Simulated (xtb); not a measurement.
xtb input (GFN2-xTB) for SiH3Cl run as a triplet, not in its singlet ground state:

```bash
xtb mol.xyz --gfn 2 --ohess tight --chrg 0 --uhf 2
```
mol.xyz:
```
5

Si    -0.10526343     0.01793636    -0.02759655
Cl     1.91257360     0.09135515     0.07927939
H     -0.48580995    -0.98499975    -1.00829995
H     -0.59333312     1.28937935    -0.39932250
H     -0.57543465    -0.38390055     1.31159906
```

Output (the Si–Cl bond breaks during the optimisation, so the frequencies and thermochemistry are those of a triplet H2Si–H···Cl complex):

```
-----------------------------------------------------------
     |                   =====================                   |
     |                           x T B                           |
     |                   =====================                   |
     |                         S. Grimme                         |
     |          Mulliken Center for Theoretical Chemistry        |
     |                    University of Bonn                     |
      -----------------------------------------------------------

   xtb is free software: you can redistribute it and/or modify it under
   the terms of the GNU Lesser General Public License as published by
   the Free Software Foundation, either version 3 of the License, or
   (at your option) any later version.

   xtb is distributed in the hope that it will be useful,
   but WITHOUT ANY WARRANTY; without even the implied warranty of
   MERCHANTABILITY or FITNESS FOR A PARTICULAR PURPOSE.  See the
   GNU Lesser General Public License for more details.

   Cite this work as:
   * C. Bannwarth, E. Caldeweyher, S. Ehlert, A. Hansen, P. Pracht,
     J. Seibert, S. Spicher, S. Grimme, WIREs Comput. Mol. Sci., 2020, 11,
     e01493. DOI: 10.1002/wcms.1493

   for GFN2-xTB:
   * C. Bannwarth, S. Ehlert and S. Grimme., J. Chem. Theory Comput., 2019,
     15, 1652-1671. DOI: 10.1021/acs.jctc.8b01176
   for GFN1-xTB:
   * S. Grimme, C. Bannwarth, P. Shushkov, J. Chem. Theory Comput., 2017,
     13, 1989-2009. DOI: 10.1021/acs.jctc.7b00118
   for GFN0-xTB:
   * P. Pracht, E. Caldeweyher, S. Ehlert, S. Grimme, ChemRxiv, 2019, preprint.
     DOI: 10.26434/chemrxiv.8326202.v1
   for GFN-FF:
   * S. Spicher and S. Grimme, Angew. Chem. Int. Ed., 2020, 59, 15665-15673.
     DOI: 10.1002/anie.202004239

   for ALPB and GBSA implicit solvation:
   * S. Ehlert, M. Stahn, S. Spicher, S. Grimme, J. Chem. Theory Comput.,
     2021, 17, 4250-4261. DOI: 10.1021/acs.jctc.1c00471

   for ddCOSMO and CPCM-X implicit solvation:
   * M. Stahn, S. Ehlert, S. Grimme, J. Phys. Chem. A,
     2023, XX, XXXX-XXXX. DOI: 10.1021/acs.jpca.3c04382

   for DFT-D4:
   * E. Caldeweyher, C. Bannwarth and S. Grimme, J. Chem. Phys., 2017,
     147, 034112. DOI: 10.1063/1.4993215
   * E. Caldeweyher, S. Ehlert, A. Hansen, H. Neugebauer, S. Spicher,
     C. Bannwarth and S. Grimme, J. Chem. Phys., 2019, 150, 154122.
     DOI: 10.1063/1.5090222
   * E. Caldeweyher, J.-M. Mewes, S. Ehlert and S. Grimme, Phys. Chem. Chem. Phys.
     2020, 22, 8499-8512. DOI: 10.1039/D0CP00502A

   for sTDA-xTB:
   * S. Grimme and C. Bannwarth, J. Chem. Phys., 2016, 145, 054103.
     DOI: 10.1063/1.4959605

   in the mass-spec context:
   * V. Asgeirsson, C. Bauer and S. Grimme, Chem. Sci., 2017, 8, 4879.
[...]
 q only:       -5.473       0.752       3.614      -4.775       0.203       1.859
  q+dip:       -3.250       0.148       2.511      -1.771       0.393       0.739
   full:       -2.683       0.125       1.866      -1.429       0.209       0.817

           -------------------------------------------------
          |                Geometry Summary                 |
           -------------------------------------------------

      molecular mass/u    :       66.5622585
   center of mass at/Å    :        0.9538421      -0.0864487       0.5326858
  moments of inertia/u·Å² :        0.3544712E+01   0.1906432E+03   0.1934096E+03
rotational constants/cm⁻¹ :        0.4755713E+01   0.8842504E-01   0.8716027E-01

 * 3 selected distances

     #   Z          #   Z                                           value/Å
     1  14 Si       3   1 H                                       1.4549868
     1  14 Si       4   1 H                                       1.4549654 (min)
     1  14 Si       5   1 H                                       1.5075768 (max)

 * 1 distinct bonds (by element types)

   Z      Z             #   av. dist./Å        max./Å        min./Å
   1 H   14 Si          3     1.4725097     1.5075768     1.4549654

           -------------------------------------------------
          |               Frequency Printout                |
           -------------------------------------------------
 projected vibrational frequencies (cm⁻¹)
eigval :       -0.00    -0.00    -0.00     0.00     0.00     0.00
eigval :      181.63   217.18   272.44   513.24   693.67   701.29
eigval :     1831.66  2305.57  2347.31
 reduced masses (amu)
   1: 26.66   2: 25.69   3: 34.63   4: 31.35   5: 32.04   6:  2.39   7:  1.86   8: 28.77
   9:  3.66  10:  3.03  11:  2.00  12:  2.19  13:  1.71  14:  1.42  15:  2.29
 IR intensities (km·mol⁻¹)
   1:  0.59   2:  0.67   3:  0.91   4:  0.29   5:  1.36   6:  0.88   7:  0.43   8:  7.20
   9:  0.06  10: 37.66  11: 84.87  12:353.36  13:216.11  14: 36.76  15:324.99
 Raman intensities (Ä⁴*amu⁻¹)
   1:  0.00   2:  0.00   3:  0.00   4:  0.00   5:  0.00   6:  0.00   7:  0.00   8:  0.00
   9:  0.00  10:  0.00  11:  0.00  12:  0.00  13:  0.00  14:  0.00  15:  0.00
 output can be read by thermo (or use thermo option).
 writing <g98.out> molden fake output.
 recommended (thermochemical) frequency scaling factor: 1.0
           -------------------------------------------------
          |             Thermodynamic Functions             |
           -------------------------------------------------

cs  symmetry found (for desy threshold:  0.10E+00) used in thermo

          ...................................................
Note: The following floating-point exceptions are signalling: IEEE_UNDERFLOW_FLAG IEEE_DENORMAL
normal termination of xtb
          :                      SETUP                      :
          :.................................................:
          :  # frequencies                           9      :
          :  # imaginary freq.                       0      :
          :  linear?                             false      :
          :  only rotor calc.                    false      :
          :  symmetry                               cs      :
          :  rotational number                       1      :
          :  scaling factor                  1.0000000      :
          :  rotor cutoff                   50.0000000 cm⁻¹ :
          :  imag. cutoff                  -20.0000000 cm⁻¹ :
          :.................................................:

    mode    ω/cm⁻¹     T·S(HO)/kcal·mol⁻¹    T·S(FR)/kcal·mol⁻¹   T·S(vib)
   ------------------------------------------------------------------------
       1    181.63    -0.68922 ( 99.43%)    -0.67421 (  0.57%)    -0.68913
       2    217.18    -0.59108 ( 99.72%)    -0.62129 (  0.28%)    -0.59117
       3    272.44    -0.47127 ( 99.89%)    -0.55416 (  0.11%)    -0.47136
   ------------------------------------------------------------------------

   temp. (K)  partition function   enthalpy   heat capacity  entropy
                                   cal/mol     cal/K/mol   cal/K/mol   J/K/mol
 298.15  VIB   4.22                 1269.799      8.314      7.123
         ROT  0.276E+05              888.752      2.981     23.303
         INT  0.117E+06             2158.552     11.295     30.426
         TR   0.525E+27             1481.254      4.968     38.487
         TOT                        3639.8056    16.2629    68.9132   288.3329

       T/K    H(0)-H(T)+PV         H(T)/Eh          T*S/Eh         G(T)/Eh
   ------------------------------------------------------------------------
    298.15    0.580040E-02    0.264497E-01    0.327429E-01   -0.629323E-02
   ------------------------------------------------------------------------

         :::::::::::::::::::::::::::::::::::::::::::::::::::::
         ::                  THERMODYNAMIC                  ::
         :::::::::::::::::::::::::::::::::::::::::::::::::::::
         :: total free energy          -7.698163439679 Eh   ::
         ::.................................................::
         :: total energy               -7.691870206782 Eh   ::
         :: zero point energy           0.020649256882 Eh   ::
         :: G(RRHO) w/o ZPVE           -0.026942489778 Eh   ::
         :: G(RRHO) contrib.           -0.006293232896 Eh   ::
         :::::::::::::::::::::::::::::::::::::::::::::::::::::

optimized geometry written to: xtbopt.xyz

           -------------------------------------------------
          | TOTAL ENERGY               -7.691870206782 Eh   |
          | TOTAL ENTHALPY             -7.665420550386 Eh   |
          | TOTAL FREE ENERGY          -7.698163439679 Eh   |
          | GRADIENT NORM               0.000033441363 Eh/α |
          | HOMO-LUMO GAP               2.880416620195 eV   |
           -------------------------------------------------

------------------------------------------------------------------------
------------------------------------------------------------------------
 total:
 SCF:
 ANC optimizer:
 analytical hessian:
```
